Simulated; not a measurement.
Charge is removed step by step from the 6s down level of Md+, starting from [Xe] 4f14 5d10 5f13 6s(up 1, down 1) 6p6 7s1. Calculated with a radial shooting solver on a logarithmic mesh with Libxc functionals: scalar-relativistic Kohn-Sham, r2SCAN, spin-polarised, spherical densities, finite nucleus; open shells are filled with parallel spins first (spin-orbit coupling, left out, can overturn this in heavy ions); meta-GGA in the generalised Kohn-Sham scheme; Fermi nuclear charge, rms radius 5.89 fm (estimated from 0.836 A^(1/3) + 0.57 fm).

removed (e)  E - E(0) (eV)  eigenvalue (eV)  E minus straight line (eV)
0                    0.000          -69.674                       0.000
0.25                17.774          -72.752                      -1.183
0.5                 36.326          -75.902                      -1.588
0.75                55.673          -79.110                      -1.198
1                   75.829          -82.370                       0.000

Removing the whole electron costs 75.829 eV by Delta-SCF, against 69.674 eV from minus the eigenvalue at the starting occupation. Slater's transition state (half an electron removed) gives 75.902 eV. Integrating minus the eigenvalue over the occupation (Janak's theorem) gives 75.941 eV. In this scalar-relativistic scheme the density is built from large components alone, so the theorem holds only approximately. The mean slope of the eigenvalue, de/dn, is 12.7 eV per electron.

Run times: 5 timed runs behind this took 0.42 to 0.44 s of wall time each (median 0.42 s), on one thread (processor not recorded).
